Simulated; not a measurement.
Species: Pd phthalocyanine, charge 0, multiplicity 1, gas phase. Level: PBE-D3(BJ)/def2-SVP. The multiplicity was assumed; other spin states weren't computed. def2 core potentials replace the inner electrons of Pd. The geometry has D4h symmetry (within 0.05 Å) and had no frequency check at the DFT level, so a distortion to lower symmetry isn't ruled out. 1 Ha = 27.2114 eV.

```json
[
 {"state (all at the geometry of the parent)": "parent, N electrons", "total energy (Ha)": "-1792.11810"},
 {"state (all at the geometry of the parent)": "N − 1 electrons", "total energy (Ha)": "-1791.88228"},
 {"state (all at the geometry of the parent)": "N + 1 electrons", "total energy (Ha)": "-1792.18994"}
]
```

The Kohn–Sham HOMO–LUMO gap of the parent is 1.54 eV, and the atom farthest from the centroid lies 7.7 Å from it.

Question: Work out the vertical ionisation energy, the vertical electron affinity and the fundamental gap. Read what the fundamental gap exceeds the Kohn–Sham gap by as a charging energy e²/C, and give C and the radius of a conducting sphere of that capacitance.

Answer: IE = E(N − 1) − E(N) = 0.23582 Ha = 6.42 eV. EA = E(N) − E(N + 1) = 0.07184 Ha = 1.95 eV. Both are measured against an electron at rest far away. Fundamental gap IE − EA = 4.47 eV. The basis has no diffuse functions, which puts the anion too high, so the affinity is too small and the gap too large. Charging energy U = 4.47 − 1.54 = 2.93 eV. C = e²/U = 0.1602 aF·eV / 2.93 eV = 0.055 aF. A sphere has C = 4πε₀R, so R = 14.40 eV·Å / U = 4.9 Å, against 7.7 Å to the farthest nucleus. The reading is a model: it holds as far as a semilocal functional adds the electron as a classical charge, and a dielectric around the species lowers U.
